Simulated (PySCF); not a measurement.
Identify the unknown among the candidates.

All candidates are C4H9ClSi.

* Polarisability: 90.5 au [B3LYP/def2-SVPD]
* Rotational structure: rotational constants A, B, C: 3.353, 1.301, 1.230 GHz [GFN2-xTB]
* UV, strongest line: among the 8 lowest singlet transitions: S5 at 7.02 eV (177 nm, f = 0.137) [TDDFT B3LYP/def2-SVPD]
* UV, first state: lowest singlet excitation: 6.06 eV (205 nm, f = 0.036) [TDDFT B3LYP/def2-SVPD]
* Dipole: 1.94 D [B3LYP/def2-SVPD]
* NMR, other nuclei: isotropic shieldings of nuclei other than C and H, by class: 385 (1 Si), 821 (1 Cl) ppm [GIAO PBE0/pcSseg-1]
* 1H NMR: chemical shifts (computed TMS as zero) by class: 6.78 (1 H), 6.62 (1 H), 6.33 (1 H), 4.58 (1 H), 4.37 (1 H), 3.61 (1 H), 1.54 (3 H) ppm [GIAO PBE0/pcSseg-1]
* 13C NMR: chemical shifts (computed TMS as zero) by class: 146.5 (1 C), 137.6 (1 C), 46.3 (1 C), 23.8 (1 C) ppm [GIAO PBE0/pcSseg-1]

Gas-phase values; electronic properties from PySCF, density fitting. Levels stand in brackets. The structure is a single GFN2-xTB conformer in the gas phase; no vibrational or solvent corrections. NMR values are class means; diastereotopic atoms form classes of their own.

Question: Which candidate is it?
A. `C=C(Cl)[C@@H](C)[SiH3]`
B. `ClC[C@@H]1CC[SiH2]1`
C. `C=C[SiH2][C@H](C)Cl`
D. `Cl[SiH]1CCCC1`
E. `[SiH3][C@H]1C[C@H](Cl)C1`

Answer: C. It is `C=C[SiH2][C@H](C)Cl`. Numbering: `[CH2:1]=[CH:2][SiH2:3][C@H:4]([CH3:5])[Cl:6]`. Its formula, C4H9ClSi, gives 1 degree of unsaturation: 0 rings and 1 π bond in the structure found. 4 carbons fall into 4 classes; from least to most shielded: terminal =CH2 carbon [C1] (146.5 ppm), alkene CH carbon [C2] (137.6 ppm), sp3 C–Cl carbon [C4] (46.3 ppm), methyl carbon [C5] (23.8 ppm). Hydrogen classes from least to most shielded: 1 H on an alkene CH carbon, C2 (6.78 ppm), 1 H on a terminal =CH2 carbon, C1 (6.62 ppm), 1 H on a terminal =CH2 carbon, C1 (6.33 ppm), 1 H on an SiH2 silicon, Si3 (4.58 ppm), 1 H on an SiH2 silicon, Si3 (4.37 ppm), 1 H on an sp3 C–Cl carbon, C4 (3.61 ppm), 3 H on a methyl carbon, C5 (1.54 ppm, a mean of values up to 0.6 ppm apart in this geometry). The other shieldings belong to: 385 ppm, SiH2 silicon [Si3]; 821 ppm, alkyl chlorine [Cl6]. S1 is mainly HOMO→LUMO (weight 0.84); the largest Löwdin shares of the orbital it empties are 0.39 on the alkyl chlorine, 0.19 on the sp3 C–Cl carbon, 0.10 on the SiH2 silicon and 0.10 on the terminal =CH2 carbon, of the orbital it fills 0.36 on the terminal =CH2 carbon, 0.30 on the alkene CH carbon, 0.09 on the SiH2 silicon and 0.05 on a vinylic hydrogen. The optimised geometry has point group C1 and is an asymmetric top.

The others, at the same levels:
- `Cl[SiH]1CCCC1` fails: it has 2 carbon classes against 4; its computed 13C shifts are 30.7 (2 C), 19.4 (2 C) ppm, 1H shifts are 5.38 (1 H), 1.77 (2 H), 1.55 (2 H), 1.02 (2 H), 0.91 (2 H) ppm and rotational constant A is 4.457 GHz (against 3.353 GHz).
- `[SiH3][C@H]1C[C@H](Cl)C1` fails: it has 3 carbon classes against 4; its computed 13C shifts are 55.8 (1 C), 38.5 (2 C), 8.0 (1 C) ppm, 1H shifts are 4.40 (1 H), 3.84 (3 H), 2.63 (2 H), 2.37 (2 H), 1.86 (1 H) ppm and rotational constant A is 7.459 GHz (against 3.353 GHz).
- `C=C(Cl)[C@@H](C)[SiH3]` fails: its computed 13C shifts are 161.2 (1 C), 114.6 (1 C), 33.7 (1 C), 19.0 (1 C) ppm, 1H shifts are 5.40 (1 H), 5.25 (1 H), 3.90 (3 H), 2.26 (1 H), 1.38 (3 H) ppm and rotational constant A is 2.804 GHz (against 3.353 GHz).
- `ClC[C@@H]1CC[SiH2]1` fails: its computed 13C shifts are 55.8 (1 C), 32.3 (1 C), 28.3 (1 C), 8.4 (1 C) ppm, 1H shifts are 5.08 (1 H), 4.74 (1 H), 3.85 (1 H), 3.79 (1 H), 2.63 (1 H), 2.31 (1 H), 2.10 (1 H), 1.76 (1 H), 1.34 (1 H) ppm and rotational constant A is 3.513 GHz (against 3.353 GHz).

Each candidate is one conformer, not necessarily the lowest. Dipoles, sizes and rotational constants follow the conformer. The torsions of the flexible species, by atom-mapped SMILES:
- `[CH2:1]=[CH:2][SiH2:3][C@H:4]([CH3:5])[Cl:6]`: C1–C2–Si3–C4 -133°, C2–Si3–C4–C5 58°
- `[CH2:1]=[C:2]([Cl:3])[C@@H:4]([CH3:5])[SiH3:6]`: C1–C2–C4–C5 119°
- `[Cl:1][CH2:2][C@@H:3]1[CH2:4][CH2:5][SiH2:6]1`: Cl1–C2–C3–C4 60°

The conformers of `Cl[SiH]1CCCC1` aren't listed.

Cost: 10 timed runs behind this (inputs of 15 atoms) needed 18 to 74 s of wall time each (median 42 s), on one thread of various Arm Neoverse processors. Among them: TDDFT B3LYP/def2-SVPD, 29 s; PBE0/pcSseg-1 NMR shielding (5 runs), 18 to 47 s each; TDDFT PBE0/def2-SVPD, 62 s. This isn't a like-for-like benchmark. The hosts were shared with other jobs, which can slow a run.
